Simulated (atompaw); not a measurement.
# Pseudopotential generation for cobalt (Co): PAW (atompaw), PBE, scalar-relativistic.

The input file (atompaw 4.2.0.5):

```
Co 27
GGA-PBE scalarrelativistic loggrid 1500 logderivrange -2 5 176
4 4 3 0 0 0
4 0 1.5
4 1 0
3 2 7.5
0 0 0
c
c
c
v
c
c
v
v
2
3.00 2.40 2.90 2.80
y
1.6
n
y
0.45
n
y
0.2
n
custom polynom gramschmidtortho sinc
3 0 troulliermartins
3.00
3.00
3.00
3.00
1.50
1.50
PWSCFOUT
UPFDX 0.0125d0 UPFXMIN -7.d0 UPFZMESH 27.d0
END
```

Command:

```bash
atompaw < Co.input > Co.log
```

The program printed (summary file):

```
[... start of the log left out ...]
   Valence                  :     -161.62117533387806

 PAW parameters:
       lmax =            2
         rc =    3.0192150511657183
        irc =         1106
   rc_shape =    2.4118881162259869
    rc_vloc =    2.9204131280240917
    rc_core =    2.8014445180107717
   Vloc: Norm-conserving Troullier-Martins with l= 3;e=   0.0000E+00
   Projector type: polynomial pseudization + Gram-Schmidt ortho.
   Sinc^2 compensation charge shape zeroed at   2.4119E+00

 Number of basis functions     6
 No.   n  nodes  l      Energy         Cp coeff         Occ
  1    4    3    0   -0.3594729E+00  0.1000000E+01  0.1500000E+01
  2  999    4    0    0.1600000E+01  0.2919846E-01  0.0000000E+00
  3    4    2    1   -0.7537226E-01  0.1000000E+01  0.0000000E+00
  4  999    3    1    0.4500000E+00  0.2735840E-02  0.0000000E+00
  5    3    0    2   -0.4442531E+00  0.1000000E+01  0.7500000E+01
  6  999    1    2    0.2000000E+00 -0.6989047E-02  0.0000000E+00

 Eigenvalues of overlap operator (in the basis of projectors):
    1       -2.08388921E-02
    2        3.20477807E-01
    3        5.54165115E-01
    4        8.30078613E-01
    5        8.80552638E+00
    6        1.08215627E+01

The overlap operator has at least one negative eigenvalue!
It might be not positive definite...
Program is stopping.
This probably means that your projectors are too similar
or that your PAW basis is incomplete.
Advice: try to change your input parameters (f.i. : reference energies).
```

The run stopped because the overlap operator built from these waves and projectors is not positive definite.

The run took about 6.4 s on one core of a shared server CPU.
